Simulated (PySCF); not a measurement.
C$_{2}$H$_{10}$AlNO (SMILES CNC.[OH][AlH2]), singlet, at a GFN2-xTB geometry (such geometries of metal compounds can be far from the true shape).

The PySCF input:
```python
from pyscf import gto, scf, dft, solvent

mol = gto.Mole()
mol.atom = '''
    Al   -0.296748   -0.613843   -1.019145
    H     0.894896   -1.600035   -0.876073
    H    -1.748934   -1.145897   -0.852232
    O    -0.096898    0.673129   -2.032911
    H     0.012401    1.342588   -2.692117
    C     1.111452    0.944050    1.040623
    N    -0.157751    0.257641    0.859250
    C    -0.371844   -0.768108    1.867348
    H     1.220532    1.353912    2.050297
    H     1.915449    0.233301    0.851377
    H     1.192310    1.747352    0.311193
    H    -0.913870    0.937018    0.927145
    H    -0.374971   -0.358661    2.882531
    H     0.420975   -1.509038    1.779861
    H    -1.319270   -1.264749    1.667615
'''
mol.basis = '6-31g'
mol.charge = 0
mol.spin = 0
mol.verbose = 4
mol.build()

mf = dft.RKS(mol)
mf.xc = 'b3lyp'
mf.kernel()
```

Problem. Give the Mulliken (on the basis functions themselves) charges in atom order at the level B3LYP/6-31G (PySCF).

Solution. Al1 0.90, H2 -0.26, H3 -0.26, O4 -0.95, H5 0.38, C6 -0.25, N7 -0.70, C8 -0.26, H9 0.14, H10 0.19, H11 0.19, H12 0.35, H13 0.15, H14 0.19, H15 0.19

Problem. Predict the total energy from B3LYP/6-31G.

Solution. -454.6154 Eh

Problem. Give the number of basis functions at the level B3LYP/6-31G.

Solution. 69

Problem. What dipole moment does B3LYP/6-31G give?

Solution. 4.82 D

Problem. What HOMO energy does B3LYP/6-31G give?

Solution. -6.35 eV

Problem. Roughly what does it cost on one core?

Solution. about 10 core-seconds (a rough figure).
